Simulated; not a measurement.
H$_{7}$N$_{4}$Nb, SMILES `[NH]=[Nb]([NH2])([NH2])[NH2]`. The species carries charge 0 and has multiplicity 1. Nb: def2 effective core potential.

```xyz
12

N     1.2391    1.4582   -0.1952
Nb    0.1114    0.1311   -0.0175
N    -1.6919    0.8846    0.3645
N     0.7219   -1.0158    1.4915
N     0.0884   -0.9063   -1.7171
H     1.8884    2.2218   -0.2975
H    -2.5554    0.4217    0.1167
H    -1.8845    1.8407    0.6210
H     0.0977   -1.5722    2.0590
H     1.6262   -0.9673    1.9351
H     0.4875   -0.6044   -2.5926
H    -0.1287   -1.8920   -1.7679
```

(1) List the harmonic frequencies (cm⁻¹, unscaled) at PBE0-D4/def2-TZVP. (An estimate is asked.)

(2) Is this a minimum?

(3) Give the ideal-gas thermochemistry at 298.15 K and 1 bar (rigid rotor, harmonic oscillator; point group C3, symmetry number 3).

(4) And at 400, 500, 600, 800 and 1000 K?

Results:

(1) The calculation gave: 160, 160, 171, 197, 198, 258, 297, 298, 441, 453, 453, 506, 506, 562, 562, 577, 662, 678, 678, 1011, 1543, 1543, 1547, 3571, 3571, 3574, 3661, 3671, 3671, 3671.

(2) Yes, all 30 modes are real.

(3) Zero-point energy 232.4 kJ/mol; H(298) − E = 259.4 kJ/mol; entropy 370.6 J/(mol·K), of which translation 171.8, rotation 103.7, vibration 95.0; G(298) − E = 148.9 kJ/mol.

(4) 
| T (K) | H − E (kJ/mol) | S (J/mol/K) | G − E (kJ/mol) |
| --- | --- | --- | --- |
| 400 | 275.6 | 417.3 | 108.7 |
| 500 | 293.2 | 456.5 | 65.0 |
| 600 | 311.9 | 490.6 | 17.6 |
| 800 | 351.9 | 547.9 | -86.5 |
| 1000 | 394.4 | 595.3 | -200.9 |

Wall times of runs on this molecule (12 atoms): PBE0-D4/def2-TZVP relaxation, 7.5 s; PBE0-D4/def2-TZVP vibrational analysis, 1.8 min. They ran on one NVIDIA H100 GPU, with 2 threads of AMD EPYC 7R13. The hosts and some GPUs were shared, and the program was a development build.
